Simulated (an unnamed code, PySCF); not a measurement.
Process, species as SMILES: ClI -> ClI as doublet, charge +1 + e-

Wanted: adiabatic ionisation energy (0 K, with zero-point energies), in eV. Conventions: no spin-orbit coupling; def2 sets with scalar-relativistic core potentials past Kr; UHF or UKS for open shells. First-principles rows: single points at B3LYP-D3(BJ) geometries (unnamed code), with unscaled harmonic terms from B3LYP/6-31G* (LANL2DZ past Ar) at its own minima. The spin state of an ion or metal species was assumed, not searched.

| species | coefficient | E at BP86/def2-SVP (PySCF), Eh | E at wB97M-V/def2-TZVPD (unnamed code), Eh | zero-point energy, kcal/mol |
|---|---|---|---|---|
| ClI | -1 | -757.92195 | -757.87760 | 0.48 |
| ClI as doublet, charge +1 | +1 | -757.54911 | -757.50298 | 0.53 |

 1 Eh = 27.2114 eV and 1 eV = 23.0605 kcal/mol.

**Question.** Compute it at each level from the table.

**Answer.** 
- BP86/def2-SVP: the sum of coefficient times E is 0.37284 Eh, or 10.145 eV; the thermal terms add 0.002. Result: 10.15 eV.
- wB97M-V/def2-TZVPD: the sum of coefficient times E is 0.37462 Eh, or 10.194 eV; the thermal terms add 0.002. Result: 10.20 eV.
